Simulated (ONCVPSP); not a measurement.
## What one change does to a pseudopotential (protactinium, ONCV)

ONCVPSP 4.0.1 input, shortened (lines: element, Z, core and valence counts, functional; n l f; lmax; l rc ep ncon nbas qcut; lloc lpopt rc5 dvloc0; l nproj debl; icmod fcfact rcfact), PBEsol, scalar-relativistic:

```
  Pa 91.00   13    5  -116133      upf
    1    0    2.00
    2    0    2.00
    2    1    6.00
    3    0    2.00
    3    1    6.00
    3    2   10.00
    4    0    2.00
    4    1    6.00
    4    2   10.00
    4    3   14.00
    5    0    2.00
    5    1    6.00
    5    2   10.00
    5    3    2.00
    6    0    2.00
    6    1    6.00
    6    2    1.00
    7    0    1.75
    3
    0    2.20    0.00    4    7    4.80
    1    2.05    0.00    5    8    4.50
    2    4.00    0.00    3    7    4.10
    3    1.45    0.00    3    8    8.00
    4    5    1.20    1.00
    0    2    2.80
    1    2    3.50
    2    2    1.40
    3    2    2.90
    0    0.00    0.00
```

Change: local potential polynomial inside 1.25 bohr (lpopt 5, dvloc0 -1 Ha).

Cutoffs: the cutoffs (Ha) at which the residual kinetic energy of the hardest occupied pseudo-wave falls to 1 and 0.1 mHa per electron; they do not see the model core or the augmentation charge, which bear on the density cutoff. Errors are all-electron minus pseudo energies relative to the spin-unpolarised reference configuration.

Q: How do hardness, ghosts and transferability respond?

A: The potential gets neither clearly harder nor softer (50 Ha and 164 Ha → 50 Ha and 164 Ha); both files keep a bound ghost (s); the lowest positive-energy flag moves from p at 26.0 eV to p at 15.4 eV; the errors of the 4 common tests hardly move.

```csv
quantity,base,changed
"cutoff, loose",50 Ha,50 Ha
"cutoff, tight",164 Ha,164 Ha
bound ghosts,s,s
GHOST(+) flags under 300 eV,"p at 26.0 eV, d at 69.5 eV","p at 15.4 eV, d at 60.8 eV"
"error for 5f2 6s2 6p6 6d1 7s2, meV [ΔE -1.20 eV]",+0.7,+0.7
"error for 5f2 6s2 6p6 6d1 7s1, meV [ΔE 5.43 eV]",-3.1,-3.1
"error for 5f2 6s2 6p6 6d1 7s0, meV [ΔE 17.25 eV]",-10,-10
"error for 5f3 6s2 6p6 6d0 7s1, meV [ΔE 5.77 eV]",-45,-45
s: phases at 2.23 bohr within 0.05 rad from the reference energy up to (Ha; the scan ends near 5),to the end of the scan,to the end of the scan
p: phases at 2.08 bohr within 0.05 rad from the reference energy up to (Ha; the scan ends near 5),0.9,0.5
d: phases at 4.06 bohr within 0.05 rad from the reference energy up to (Ha; the scan ends near 5),2.2,2.1
f: phases at 1.47 bohr within 0.05 rad from the reference energy up to (Ha; the scan ends near 5),to the end of the scan,to the end of the scan
```

 A true bound ghost makes a file unfit for plane-wave use even where its test errors are small: the radial tests pick states by their node count and pass the ghost by.

Timing: of two timed runs behind this, the shorter took 6.4 s of wall time and the longer 6.9 s, on one thread (processor not recorded).
